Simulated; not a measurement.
Si(F)2(Me)(SH) (CH4F2SSi), SMILES [Si](C)(S)(F)F.

Geometry: B3LYP-D3(BJ)/def2-SVP. One conformer was computed; it need not be the lowest.

Two levels are set side by side: PBE/def2-SVPD and CAM-B3LYP/def2-SVPD. Energy differences of separate SCF runs at the same geometry; the states with an electron removed or added have multiplicity 2 and 2. Differences are taken from unrounded values.

```tsv
quantity	CAM-B3LYP	PBE	PBE minus CAM-B3LYP
vertical ionisation energy (eV)	10.51	10.25	-0.26
vertical singlet–triplet gap (eV)	5.97	5.75	-0.22
```
